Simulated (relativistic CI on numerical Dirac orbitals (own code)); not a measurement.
Radial Dirac CI calculation of Os69+.

Command:

```sh
python run_levels.py task.json out
```

Input:

```
atom Os  Z=76  charge=69  electrons=7
nucleus A=192  rms_radius_fm=5.4126
hamiltonian dirac-coulomb  breit=on  qed=on  c_scale=1
orbitals kli  potential=per-configuration
slater_scale 0.6
correlation none
mixing on
grid step=0.0125 r_max=2
scf mixing=0.4 start=green max_iterations=150 tolerance=2e-08 node_fill=0.05
configurations
  [He] 2s2 2p3
  [He] 2s 2p4
end
```

Output:

```
SCF 1: [He] 2s2 2p3
 iter      energy (Ha)   residual   last orbital (Ha)
    1     -9817.497640   2.94e+00   -723.32029
    2     -9821.808259   1.75e+00   -692.77081
    3     -9824.194775   2.26e-02   -648.70412
    4     -9824.194842   1.80e-03   -648.91444
    5     -9824.194869   3.47e-05   -648.86994
    6     -9824.194871   1.56e-06   -648.87000
    7     -9824.194871   3.48e-08   -648.86997
    8     -9824.194871   4.08e-10   -648.86997
SCF 2: [He] 2s 2p4
 iter      energy (Ha)   residual   last orbital (Ha)
    1     -9762.788354   3.00e+00   -723.32029
    2     -9767.476649   1.79e+00   -692.05515
    3     -9770.062253   2.20e-02   -647.10308
    4     -9770.062556   2.30e-03   -647.27899
    5     -9770.062594   1.65e-05   -647.22625
    6     -9770.062594   2.11e-06   -647.22653
    7     -9770.062594   3.79e-08   -647.22648
    8     -9770.062594   8.16e-10   -647.22648
orbital energies (Ha): 1s -2992.1932  2s -722.1773  2p1/2 -709.6428  2p3/2 -648.8700
configuration averages (Ha): Dirac-Coulomb, Breit, QED
  2s2 2p3                      -9824.194871   10.670358   11.969055
  2s 2p4                       -9770.062594   10.854852   11.263532
levels: no., configuration, term, J, E (cm-1), weight
   1 2s2 2p3                2P*  3/2              0.0  0.49
   2 2s2 2p3                4S*  3/2       12810461.7  0.56
   3 2s2 2p3                2D*  5/2       12888215.5  1.00
   4 2s2 2p3                2P*  1/2       13212585.0  1.00
   5 2s 2p4                 4P   5/2       15789638.2  0.69
   6 2s 2p4                 2P   3/2       16353268.5  0.53
   7 2s 2p4                 2S   1/2       16368301.1  0.66
   8 2s2 2p3                2P*  3/2       26072052.8  0.51
   9 2s 2p4                 4P   3/2       28762513.6  0.86
  10 2s 2p4                 2D   5/2       28930913.0  0.69
  11 2s 2p4                 2P   1/2       29311648.0  0.66
  12 2s 2p4                 2D   3/2       29324741.7  0.56
  13 2s 2p4                 4P   1/2       42234868.6  0.42
lowest total energy -9860.624987 Ha
end: converged
```

Against the reference input this run has: Slater scale 0.6. The reference run ends at -9860.535226 Ha with Breit and QED terms.

Run time about 0.066 s of CPU on one thread of Neoverse-N1 (shared host).
